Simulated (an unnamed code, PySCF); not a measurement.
C2H4OSe, SMILES C1OC[Se]1. Atoms are numbered in the order given.

```xyz
8

C      0.0000     1.0982     0.8467
O      0.0000     0.0000     1.7216
C      0.0000    -1.0982     0.8467
Se     0.0000     0.0000    -0.7996
H      0.9038     1.7218     0.9489
H     -0.9038     1.7218     0.9489
H     -0.9038    -1.7218     0.9489
H      0.9038    -1.7218     0.9489
```

Coordinates come from a PBE0-D3(BJ)/def2-SVP optimisation. The structure was generated by enumeration, and PubChem lists no compound with its InChIKey, so it may never have been made.

Two levels are set side by side: PBE-D3(BJ)/def2-SVP (unnamed code) and PBE0-D3(BJ)/def2-SVP (unnamed code). Each level has its own optimised geometry; the coordinates shown are those of the second. Frequencies come from the Hessian of PySCF at each geometry. Differences are taken from unrounded values.

| quantity | PBE0-D3(BJ) | PBE-D3(BJ) | PBE-D3(BJ) minus PBE0-D3(BJ) |
|---|---|---|---|
| mean bond length (Å) | 1.397 | 1.411 | 0.014 |
| bond C1–O2 (Å) | 1.404 | 1.417 | 0.013 |
| bond C1–Se4 (Å) | 1.979 | 2.003 | 0.024 |
| bond O2–C3 (Å) | 1.404 | 1.417 | 0.013 |
| bond C3–Se4 (Å) | 1.979 | 2.003 | 0.024 |
| bond C1–H5 (Å) | 1.103 | 1.113 | 0.010 |
| bond C1–H6 (Å) | 1.103 | 1.113 | 0.010 |
| bond C3–H7 (Å) | 1.103 | 1.113 | 0.010 |
| bond C3–H8 (Å) | 1.103 | 1.113 | 0.010 |
| highest harmonic wavenumber (cm⁻¹) | 3127 | 3010 | -116 |
| mean harmonic wavenumber (cm⁻¹) | 1449 | 1387 | -62 |
| zero-point energy (kcal/mol) | 37.29 | 35.68 | -1.61 |

Exact exchange shortens and stiffens bonds; PBE has none. Differences between two approximate levels are no errors against the true value.
